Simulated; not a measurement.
Consider the ligand exchange at a Zn–C bond: `C[O][Zn][CH3]` + HCl → `C[O][Zn][Cl]` + CH₄.

Program: an electronic-structure code. Geometries: PBE0-D4/def2-TZVP. ΔE: electronic, gas phase. CBS: MP2 limit from def2 TZ/QZ plus the TZ coupled-cluster correction, frozen cores. This one scheme is used for every species. DFT in def2-TZVPP. B3LYP here is the variant with VWN-RPA as its local correlation; programs differ in this. HSE06 is defined as in plane-wave codes. Scalar relativity is left out up to krypton. One conformer a species, not always the lowest.

```csv
level,ΔE (kJ/mol),difference from CCSD(T)/CBS
LDA (SPW92),-120.4,24.0
PBE-D4,-129.2,15.2
revPBE-D4,-129.8,14.6
BLYP-D4,-132.4,12.0
r2SCAN-D4,-140.8,3.6
B97M-V,-145.2,-0.8
PBE0-D4,-138.9,5.5
B3LYP-D4,-139.9,4.5
r2SCANh-D4,-143.1,1.3
r2SCAN0-D4,-146.5,-2.1
HSE06-D4,-139.4,5.0
BHLYP-D4,-153.1,-8.7
CAM-B3LYP-D4,-140.6,3.8
ωB97M-V,-138.9,5.5
B2PLYP,-141.1,3.3
PBE-QIDH,-143.9,0.5
PBE,-129.8,14.6
revPBE,-132.2,12.2
r2SCAN,-141.0,3.4
PBE0,-139.4,5.0
B3LYP,-140.7,3.7
r2SCANh,-143.3,1.1
r2SCAN0,-146.7,-2.3
HSE06,-139.7,4.7
BHLYP,-153.3,-8.9
CAM-B3LYP,-141.0,3.4
RPA@PBE/def2-TZVPP,-129.5,14.9
HF/def2-SVP,-173.2,-28.8
MP2/def2-SVP,-140.3,4.1
CCSD(T)/def2-SVP,-140.4,4.0
HF/def2-TZVPP,-176.6,-32.2
MP2/def2-TZVPP,-135.0,9.4
SCS-MP2/def2-TZVPP,-139.7,4.7
CCSD/def2-TZVPP,-141.3,3.1
CCSD(T)/def2-TZVPP,-137.1,7.3
HF/def2-QZVPP,-179.9,-35.5
MP2/def2-QZVPP,-140.4,4.0
SCS-MP2/def2-QZVPP,-145.0,-0.6
MP2/CBS(def2),-142.3,2.1
CCSD/CBS(def2),-148.5,-4.1
CCSD(T)/CBS,-144.4,0
```

Largest T1 diagnostic among the species: 0.015.

In def2-TZVPP, CCSD(T) changes the Hartree–Fock value by +39.5 kJ/mol (the triples alone add +4.2 kJ/mol) and MP2 by +41.6 kJ/mol. From BLYP to BHLYP (50 % exact exchange), in def2-TZVPP and without D4, ΔE moves by −19.5 kJ/mol. Leaving LDA and LC-ωPBE aside and taking each functional with its dispersion term where it has one, the values spread over 23.9 kJ/mol, from BHLYP-D4 to PBE-D4. LDA lies +9.4 kJ/mol from PBE without D4.

Wall times of runs on species here (2 to 10 atoms): CCSD(T)/def2-SVP single point (2 runs), 0.1 to 0.2 s each on 2 threads; CAM-B3LYP-D4/def2-TZVPP single point (4 runs), 0.25 to 10 s each on 2 to 4 threads; r2SCANh-D4/def2-TZVPP single point (4 runs), 0.6 to 10 s each on 2 to 4 threads; PBE0-D4/def2-TZVP vibrational analysis (4 runs), 1.5 to 92 s each on 2 to 4 threads, plus one NVIDIA H100 GPU for one of the runs. They ran on AMD EPYC 7R13 or AMD EPYC 7R43 (where recorded). Some hosts and some GPUs were shared, so the times are rough. The program was a development build.
